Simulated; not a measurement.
Species: Cl16+. Configuration: 1s0.5 2p0.5 (fractional occupations, a model configuration).

All-electron calculation, Dirac Kohn-Sham, exchange-only PBE, spin-unpolarised, spherical densities, point nucleus; open shells are shared between the two j in proportion to 2j + 1. Program: a radial shooting solver on a logarithmic mesh with Libxc functionals.

Energy parts (eV):
total: -2458.576
kinetic: 2476.252
electron-nucleus: -4942.354
Hartree: 74.508
exchange: -66.981

Orbitals (lengths in bohr, moments of r in powers of bohr; r(max) is where P^2 peaks; r(90%) holds 90 % of the orbital's charge):
\begin{tabular}{lrrrrrrr}
orbital & occ. & eigenvalue (eV) & <r^4> & r(max) & <1/r> & r(90%) & small-component weight \\ \hline
1s1/2 & 0.5 & -3874.673 & 0.0002656 & 0.05817 & 17.17 & 0.156 & 3.88e-03 \\
2s1/2 & 0 & -937.3653 & 0.03573 & 0.3090 & 4.227 & 0.542 & 9.38e-04 \\
2p1/2 & 0.166667 & -929.2144 & 0.02135 & 0.2372 & 4.221 & 0.477 & 9.35e-04 \\
2p3/2 & 0.333333 & -925.5669 & 0.02171 & 0.2385 & 4.188 & 0.479 & 9.31e-04 \\
3p1/2 & 0 & -405.3907 & 0.6239 & 0.7174 & 1.864 & 1.10 & 4.12e-04 \\
3p3/2 & 0 & -404.3141 & 0.6306 & 0.7197 & 1.855 & 1.11 & 4.11e-04 \\
\end{tabular}

The highest occupied level is 2p3/2 at -925.57 eV. The configuration is held as typed, so some empty levels lie below it. Summed over all electrons, <r^2> = 0.05875 bohr^2, which gives a Langevin (diamagnetic) susceptibility term of -0.0465 x 10^-6 cm^3/mol. The density falls to 0.001 e/bohr^3 at r = 0.86 bohr.

Timing: the run behind this took 0.03 s of wall time on one thread (processor not recorded).
